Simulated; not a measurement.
Reaction (formal exchange of groups at a B–C bond): `NB(O)CF` + `CC1C=C1` → `NB(O)C1C=C1` + `CCF`

Computed with an electronic-structure code on PBE0-D4/def2-TZVP structures; ΔE is electronic, products minus reactants. CCSD(T)/CBS adds triple-zeta CCSD(T) − MP2 to the extrapolated MP2 energy (def2 sets, frozen cores). DFT in def2-TZVPP. B3LYP here is the variant with VWN-RPA as its local correlation; programs differ in this. Each species was taken in one conformer, which may not be the lowest.

Q: Is it downhill or uphill in electronic energy at CCSD(T)/CBS, and by how much? (Best estimate.)

A: Computed: Downhill: ΔE = -10.0 kJ/mol.

Q: What do these levels give: r2SCAN-D4, PBE0-D4, ωB97M-V, PBE, B3LYP, SCS-MP2/def2-TZVPP, CCSD/def2-TZVPP, CCSD(T)/def2-TZVPP, MP2/def2-QZVPP, SCS-MP2/def2-QZVPP, HF/CBS(def2), CCSD/CBS(def2)? (Best estimate.)

A: The calculation gave: r2SCAN-D4 -8.7, PBE0-D4 -7.1, ωB97M-V -7.4, PBE -6.4, B3LYP -6.5, SCS-MP2/def2-TZVPP -10.3, CCSD/def2-TZVPP -8.7, CCSD(T)/def2-TZVPP -9.4, MP2/def2-QZVPP -11.5, SCS-MP2/def2-QZVPP -10.7, HF/CBS(def2) -8.4, CCSD/CBS(def2) -9.3 kJ/mol.

Largest T1 diagnostic among the species: 0.011.

Wall times of runs on species here (8 to 12 atoms): PBE0-D4/def2-TZVPP single point (4 runs), 1.6 to 2.6 s each; PBE0-D4/def2-TZVP vibrational analysis (3 runs), 30 s to 2.5 min each. They ran on 2 to 4 threads of AMD EPYC 7R43 or Arm Neoverse V2 (where recorded). Some hosts were shared, so the times are rough. The program was a development build.
